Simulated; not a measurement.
`[SiH3]N[SiH2][GaH2]` + `C[SiH2][TeH]` → `C[SiH2][Te][SiH3]` + `N[SiH2][GaH2]` at 700 K and 1 bar (ligand exchange at the Si–N bond).

Program: an electronic-structure code. Geometries: PBE0-D4/def2-TZVP. ΔE: electronic, gas phase. CBS: MP2 limit from def2 TZ/QZ plus the TZ coupled-cluster correction, frozen cores. def2 core potentials past Kr. For Ga, Te outer-core shells are correlated without core-valence functions, which leaves a few kJ/mol of doubt a bond. Scalar relativity is left out up to krypton. Each species was taken in one conformer, which may not be the lowest.

```json
{"species": "`[SiH3]N[SiH2][GaH2]`", "CCSD(T)/CBS energy (Eh)": "-2561.63827", "H − E (kJ/mol)": "283.8", "S (J/(mol·K))": "529.8"}
{"species": "`C[SiH2][TeH]`", "CCSD(T)/CBS energy (Eh)": "-598.49179", "H − E (kJ/mol)": "226.3", "S (J/(mol·K))": "435.3"}
{"species": "`C[SiH2][Te][SiH3]`", "CCSD(T)/CBS energy (Eh)": "-888.79691", "H − E (kJ/mol)": "300.4", "S (J/(mol·K))": "540.7"}
{"species": "`N[SiH2][GaH2]`", "CCSD(T)/CBS energy (Eh)": "-2271.33200", "H − E (kJ/mol)": "219.2", "S (J/(mol·K))": "446.0"}
```

H − E and S are ideal-gas, rigid-rotor, harmonic terms from PBE0-D4/def2-TZVP, for one conformer and one mirror image of each species. 1 Eh = 2625.50 kJ/mol, R = 8.31446 J/(mol·K).

Task: By hand: ΔE, ΔH, ΔS and ΔG.

Result: ΔE = (-888.79691) + (-2271.33200) − (-2561.63827) − (-598.49179) = 0.00115 Eh = 3.0 kJ/mol. Δ(H − E) = 300.4 + 219.2 − 283.8 − 226.3 = 9.5, so ΔH = 12.5 kJ/mol. ΔS = 540.7 + 446.0 − 529.8 − 435.3 = 21.6 J/(mol·K). ΔG = 12.5 − 700 × (21.6)/1000 = -2.6 kJ/mol.

Task: By hand: the equilibrium constant, and the temperature at which ΔG would vanish if ΔH and ΔS stayed fixed.

Result: log₁₀ K = −ΔG/(RT ln 10) = 0.2. ΔG = 0 at ΔH/ΔS = 579 K.

TΔS isn't small against ΔH here. The sign of ΔG lies within the doubt. A doubt of 5 kJ/mol in ΔE shifts log₁₀ K by 0.4 here. Other conformers and mirror images would add mixing entropy, several J/(mol·K) or more a flexible species. Modes under 60 cm⁻¹, often nearly free rotors, make the harmonic entropy too high. These are equilibria of isolated gas molecules and say nothing of rates. Largest T1 diagnostic: 0.013 (customary marks: 0.02 for closed shells, 0.045 for open ones).

Wall-clock times of runs on species here (9 to 12 atoms): PBE0-D4/def2-TZVP relaxation (4 runs), 22 s to 2.3 min each; PBE0-D4/def2-TZVP vibrational analysis (4 runs), 1.8 to 4 min each. They ran on 2 to 4 threads of Arm Neoverse V1 or Arm Neoverse V2 (where recorded). Some hosts were shared, so the times are rough. The program was a development build.
